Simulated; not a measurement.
`[CH3][AlH][S][GaH2]` and `[CH3][AlH][S]CF` differ in one atom or group.

PBE0-D4/def2-TZVP geometries, multiplicity 1. Each molecule was computed in one conformer, which needn't be the lowest.

Scalar relativity is left out up to krypton.

```
                                      property  `[CH3][AlH][S][GaH2]`
           HOMO–LUMO gap (PBE/def2-TZVPP) / eV                   4.41
            HOMO energy (PBE0/def2-TZVPP) / eV                  -7.86
             LUMO energy (PBE/def2-TZVPP) / eV                  -2.33
         HOMO–LUMO gap (B3LYP/def2-TZVPP) / eV                   5.80
size of the dipole moment (PBE/def2-TZVPP) / D                   0.85
           HOMO energy (B3LYP/def2-TZVPP) / eV                  -7.60
```

Question: Give the same properties after the change, and the shifts. (An estimate is asked.)

Answer: the program gave:
```
                                      property  `[CH3][AlH][S]CF`  shift
           HOMO–LUMO gap (PBE/def2-TZVPP) / eV               4.65   0.24
            HOMO energy (PBE0/def2-TZVPP) / eV              -7.63   0.23
             LUMO energy (PBE/def2-TZVPP) / eV              -1.80   0.53
         HOMO–LUMO gap (B3LYP/def2-TZVPP) / eV               6.14   0.34
size of the dipole moment (PBE/def2-TZVPP) / D               1.61   0.76
           HOMO energy (B3LYP/def2-TZVPP) / eV              -7.38   0.22
```

With PBE0 the HOMO rises by 0.23 eV and the LUMO rises by 0.50 eV, so the gap widens by about 0.27 eV. PBE moves the HOMO by 0.30 eV and ωB97M-V by 0.16 eV. Dipoles are sizes alone; their direction can turn.

Positive LUMOs are unbound, so they and the gaps depend on the basis.

B3LYP here is the variant with VWN-RPA as its local correlation; programs differ in this.

Wall times of runs on species here (10 to 11 atoms): PBE0-D4/def2-TZVPP single point (2 runs), 2.4 to 3 s each; B97M-V/def2-TZVPP single point, 5 s; wB97M-V/def2-TZVPP single point (2 runs), 7.5 to 11 s each; PBE0-D4/def2-TZVP relaxation (2 runs), 42 to 98 s each; PBE0-D4/def2-TZVP vibrational analysis, 94 s. They ran on 4 threads of AMD EPYC 9R14 or Arm Neoverse V1. The hosts were shared, so the times are rough. The program was a development build.
